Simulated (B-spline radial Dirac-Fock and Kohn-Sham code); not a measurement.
# Form factor and incoherent scattering function of Bk⁶⁺

System: berkelium as Bk⁶⁺, 1s2 2s2 2p6 3s2 3p6 3d10 4s2 4p6 4d10 4f14 5s2 5p6 5d10 5f5 6s2 6p6.

Level of theory: relativistic Hartree-Fock (Dirac-Fock) wave functions, averaged over the configuration; a B-spline atomic structure program. f₀ is the Fourier transform of the spherical electron density, S the Waller-Hartree incoherent function, and s = sin θ/λ. The electron scattering factor follows from the Mott-Bethe formula f_e = 0.023934 Å⁻¹·(Z − f₀)/s².

```tsv
s (Å⁻¹)	f₀	S	f_e (Å)
0	91.000	0.000	–
0.06	89.965	1.016	46.771
0.08	89.184	1.750	29.231
0.09	88.719	2.174	24.468
0.11	87.655	3.112	18.485
0.14	85.760	4.677	13.725
0.16	84.333	5.780	11.842
0.2	81.198	8.023	9.455
0.24	77.845	10.233	7.959
0.29	73.594	12.903	6.661
0.35	68.705	15.966	5.528
0.43	62.860	19.753	4.419
0.51	57.851	23.130	3.602
0.62	52.072	27.264	2.797
0.75	46.407	31.750	2.153
0.91	40.668	36.791	1.628
1.1	35.189	42.049	1.223
1.33	29.890	47.281	0.908
1.6	24.862	52.017	0.674
1.94	20.009	56.818	0.490
2.34	16.271	61.682	0.353
2.83	13.673	66.767	0.249
3.42	11.595	71.508	0.175
```

f₀ starts at the number of electrons, 91, and has fallen to half at s ≈ 0.78 Å⁻¹. The sum of ⟨r²⟩ over the electrons is 39.68 bohr². For an ion f_e diverges as s goes to zero, because of the net charge.

Values without a named source are computed, but for edge energies of neutral atoms, which are taken from tables.
